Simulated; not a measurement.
`C[NH][ZnH]` + `CNC` → `C[N](C)[ZnH]` + CH₃NH₂ at 298.15 K and 1 bar (ligand exchange at a Zn–N bond).

Program: an electronic-structure code. Geometries: PBE0-D4/def2-TZVP. ΔE: electronic, gas phase. CCSD(T)/CBS adds triple-zeta CCSD(T) − MP2 to the extrapolated MP2 energy (def2 sets, frozen cores). Scalar relativity is left out up to krypton.

```csv
species,CCSD(T)/CBS energy (Eh),H − E (kJ/mol),S (J/(mol·K))
`C[NH][ZnH]`,-1874.12279,172.4,305.0
`CNC`,-135.00321,256.9,271.4
`C[N](C)[ZnH]`,-1913.37223,248.8,323.5
CH₃NH₂,-95.75281,180.0,240.4
```

H − E and S are ideal-gas, rigid-rotor, harmonic terms from PBE0-D4/def2-TZVP. 1 Eh = 2625.50 kJ/mol, R = 8.31446 J/(mol·K).

Task: By hand: ΔE, ΔH, ΔS and ΔG.

Result: ΔE = (-1913.37223) + (-95.75281) − (-1874.12279) − (-135.00321) = 0.00096 Eh = 2.5 kJ/mol. Δ(H − E) = 248.8 + 180.0 − 172.4 − 256.9 = -0.5, so ΔH = 2.0 kJ/mol. ΔS = 323.5 + 240.4 − 305.0 − 271.4 = -12.5 J/(mol·K). ΔG = 2.0 − 298.15 × (-12.5)/1000 = 5.7 kJ/mol.

Task: By hand: the equilibrium constant, and the temperature at which ΔG would vanish if ΔH and ΔS stayed fixed.

Result: log₁₀ K = −ΔG/(RT ln 10) = -1.0. ΔH and −TΔS have one sign here, so there is no such temperature. One of them is within its doubt of zero, so this could turn.

TΔS isn't small against ΔH here. The sign of ΔG lies within the doubt. A doubt of 5 kJ/mol in ΔE shifts log₁₀ K by 0.9 here. These are equilibria of isolated gas molecules and say nothing of rates. Largest T1 diagnostic: 0.015 (customary marks: 0.02 for closed shells, 0.045 for open ones).

Wall-clock times of runs on species here (7 to 11 atoms): PBE0-D4/def2-TZVP relaxation (4 runs), 4.4 to 19 s each; PBE0-D4/def2-TZVP vibrational analysis (4 runs), 25 s to 2 min each. They ran on 2 to 4 threads of Arm Neoverse V2 or Intel Xeon Platinum 8581C (where recorded). Some hosts were shared, so the times are rough. The program was a development build.
